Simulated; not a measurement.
A set of 12 reactions (isomerisation), with CCSD(T)/CBS values in kJ/mol:

```json
{"reaction": "`C[C@@]1(F)C[C@H]1F` → `C/C(F)=C(/C)F`", "ΔE": "-50.3"}
{"reaction": "`CCBCN` → `CB(C)CN`", "ΔE": "-60.9"}
{"reaction": "`COCC#N` → `CCOC#N`", "ΔE": "2.5"}
{"reaction": "`C[SiH](O)O[SiH2]O` → `CO[SiH](O)[SiH2]O`", "ΔE": "263.0"}
{"reaction": "`CN[SiH](C)N` → `C[Si](C)(N)N`", "ΔE": "-86.9"}
{"reaction": "`N=C1CO1` → `C=CN=O`", "ΔE": "107.7"}
{"reaction": "`CC[C@@H](C)[C@H](C)CC` → `CCCC(C)CCC`", "ΔE": "0.2"}
{"reaction": "`F[SiH2]C[SiH2]F` → `C[SiH2][SiH](F)F`", "ΔE": "8.2"}
{"reaction": "`O=C(CC(=O)C(F)(F)F)c1ccccc1` → `O=C(/C=C(\\O)c1ccccc1)C(F)(F)F`", "ΔE": "32.1"}
{"reaction": "`O=CCC=O` → `C=COC=O`", "ΔE": "0.8"}
{"reaction": "`F[C@H]1O[C@H]1[SiH3]` → `FC1CO[SiH2]1`", "ΔE": "-134.4"}
{"reaction": "`C#CC(C)C` → `C=C1CC1C`", "ΔE": "24.3"}
```

Calculated with an electronic-structure code (gas phase, PBE0-D4/def2-TZVP geometries, no zero-point term in ΔE). CCSD(T)/CBS is the MP2 limit (def2-TZVPP, def2-QZVPP) plus CCSD(T) − MP2 in def2-TZVPP, frozen cores. This one scheme is used for every species. Double bonds are as drawn, so ΔE can hold a change between cis and trans. DFT in def2-TZVPP. B3LYP here is the variant with VWN-RPA as its local correlation; programs differ in this. Each species was taken in one conformer, which may not be the lowest.

(1) Give the mean, mean absolute and largest difference (level minus CCSD(T)/CBS, kJ/mol) for: r2SCAN-D4, B3LYP-D4, ωB97X-V, ωB97M-V, r2SCAN, B3LYP, HF/def2-TZVPP, MP2/def2-TZVPP, SCS-MP2/def2-TZVPP, CCSD/def2-TZVPP, HF/def2-QZVPP, MP2/def2-QZVPP, SCS-MP2/def2-QZVPP, HF/CBS(def2). (Best estimate.)

The largest T1 diagnostic in the set is 0.016, for `O=CCC=O` (customary mark 0.02).

CCSD(T)/CBS is a level of theory with its own doubt, and the functionals carry their triple-zeta basis error, so these figures describe this set and don't rank the functionals.

## Answers

(1) The program gave:
```csv
level,mean,mean absolute,largest
r2SCAN-D4,-3.4,8.0,-23.2
B3LYP-D4,-4.3,6.2,-11.4
ωB97X-V,0.7,7.3,-20.3
ωB97M-V,0.6,3.4,-12.1
r2SCAN,-3.4,8.0,-23.2
B3LYP,-4.4,7.0,-13.4
HF/def2-TZVPP,3.2,6.7,17.6
MP2/def2-TZVPP,4.1,5.0,18.6
SCS-MP2/def2-TZVPP,4.4,4.5,7.7
CCSD/def2-TZVPP,1.9,2.5,7.4
HF/def2-QZVPP,3.3,7.1,17.8
MP2/def2-QZVPP,3.6,5.2,19.2
SCS-MP2/def2-QZVPP,3.9,4.1,8.4
HF/CBS(def2),3.3,7.1,17.8
```

Wall times of runs on species here (7 to 26 atoms): PBE0-D4/def2-TZVPP single point (24 runs), 0.85 to 5.5 s each on 2 to 11 threads, plus one NVIDIA H100 GPU for 6 of the runs; B97M-V/def2-TZVPP single point (17 runs), 1.9 to 12 s each on 2 to 11 threads, plus one NVIDIA H100 GPU for 4 of the runs; PBE0-D4/def2-TZVP relaxation (24 runs), 6.5 s to 2.1 min each on 2 to 11 threads, plus one NVIDIA H100 GPU for 6 of the runs; PBE0-D4/def2-TZVP vibrational analysis (13 runs), 28 s to 5.7 min each on 2 to 4 threads. They ran on various AMD EPYC, Arm Neoverse and Intel Xeon processors (where recorded). Some hosts and some GPUs were shared with other jobs. The program was a development build.
